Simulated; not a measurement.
A geometry optimisation was started from the structure below. WF5(OH), ligands placed rigidly round W1: trigonal prismatic.

```xyz
8

W      0.1334     0.2213     0.2259
F      1.5209     0.2213     1.4321
F     -0.5689     1.4377     1.4468
F     -0.5691    -0.9953     1.4471
F      1.5384     0.2213    -0.9955
F     -0.5691     1.4380    -0.9954
O     -0.5509    -0.9638    -0.9637
H     -0.9347    -1.5805    -1.5974
```
Charge 0, spin multiplicity 3.

Level of theory: PBE0/def2-TZVP with def2 ECPs, unrestricted.

After 25 energy evaluations the energy has fallen by 50.4 kcal/mol and the intended bonds are there, in a shape that is six-coordinate with largest angles of 178° and 176°, trans F/F, F/F, F/O. The end point (Cs): minimum.

Final distances W1–F2 1.848 Å, W1–F3 1.905 Å, W1–F4 1.837 Å, W1–F5 1.884 Å, W1–F6 1.837 Å, W1–O7 2.258 Å; angles at W1 76, 76, 83, 89, 89, 89, 91, 91, 94, 95, 104, 104, 152, 176, 178°.

At the end point <S²> = 2.00. Spin–orbit coupling is left out, which matters for heavy atoms. The multiplicity was held at 3 and other spin states were not computed. WF5(OH) is formally d0 W(VI), with a closed-shell singlet ground state, so this triplet is an excited state; the shape and the long W–O distance belong to it, not to the ground state. Bonds are judged by distance (1.2 times the sum of covalent radii, 1.32 for bridging hydrogen, 1.5 where pieces are held stiffly; atoms across a flat four-ring of two O, N, S or halogen bridges, and doubly bridged s-block atoms, are not joined).

The first relaxation and Hessian took roughly 21 core-minutes.
